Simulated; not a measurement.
Calculation: frozen-core CCSD(T)/cc-pVTZ // PBE-D3(BJ)/def2-TZVP.

Input:
```yaml
crystal:
  periodic: [false, false, false]
  atoms:
    - { symbol: C, position_ang: [-0.051657, 1.112693, -0.061015] }
    - { symbol: Si, position_ang: [-1.330374, -0.268278, -0.06179] }
    - { symbol: Si, position_ang: [1.349139, -0.135888, 0.083952] }
    - { symbol: H, position_ang: [-0.131575, 1.777336, 0.804546] }
    - { symbol: H, position_ang: [-0.029094, 1.683452, -0.99432] }
    - { symbol: H, position_ang: [-1.180999, -1.170912, -1.246893] }
    - { symbol: H, position_ang: [-1.321528, -1.042171, 1.219827] }
    - { symbol: H, position_ang: [1.277781, -0.913745, 1.361206] }
    - { symbol: H, position_ang: [1.418307, -1.042486, -1.105514] }
basis:
  gaussian: { orbitals: cc-pVTZ }
correlation:
  method: ccsd_t
```

Output:

```
WARN dft: RAYON_NUM_THREADS=2 ignored (pool sized by the plan → 2); use --threads N
Functional definition: HF
1032 factors; integrals over basis functions are off by at most 1.3e-3 eV
mean field evaluation 1: about -16845.8062 eV, gradient 2.3e1 eV
mean field evaluation 2: about -16846.0553 eV, gradient 2.3e1 eV
mean field evaluation 4: about -16847.8798 eV, gradient 3.1e0 eV
mean field evaluation 8: about -16847.9270 eV, gradient 1.5e-1 eV
mean field evaluation 16: about -16847.2655 eV, gradient 1.1e1 eV
mean field -16847.92732500 eV, -619.1499092585 hartree, gradient 7.2e-6 eV, S^2 0.000000; 0 other end points of the search recorded, 0 dependent functions left out; unrestricted orbitals would lower it
11 core orbitals not correlated
reference -16847.92732500 eV, -619.1499092585 hartree; 9, 9 occupied and 162, 162 virtual orbitals, 1032 factors
second order -12.31861055 eV of doubles, -0.00000000 eV of singles
cycle   1  -12.88896915 eV  change   -5.7e-1 eV  update   1.0e-1
cycle   2  -13.31666680 eV  change   -4.3e-1 eV  update   3.8e-2
cycle   3  -13.42175567 eV  change   -1.1e-1 eV  update   1.8e-2
cycle   4  -13.41504246 eV  change    6.7e-3 eV  update   6.2e-3
cycle   5  -13.41529925 eV  change   -2.6e-4 eV  update   2.8e-3
cycle   6  -13.41469706 eV  change    6.0e-4 eV  update   7.9e-4
cycle   7  -13.41480912 eV  change   -1.1e-4 eV  update   2.6e-4
cycle   8  -13.41493427 eV  change   -1.3e-4 eV  update   8.4e-5
cycle   9  -13.41491596 eV  change    1.8e-5 eV  update   2.6e-5
cycle  10  -13.41490260 eV  change    1.3e-5 eV  update   8.9e-6
perturbative correction -0.72616261 eV, -0.0266859839 hartree
Total energy: -16862.06839022 eV, -619.6695838200 hartree
```

Cost: around 8 core-seconds (rough).
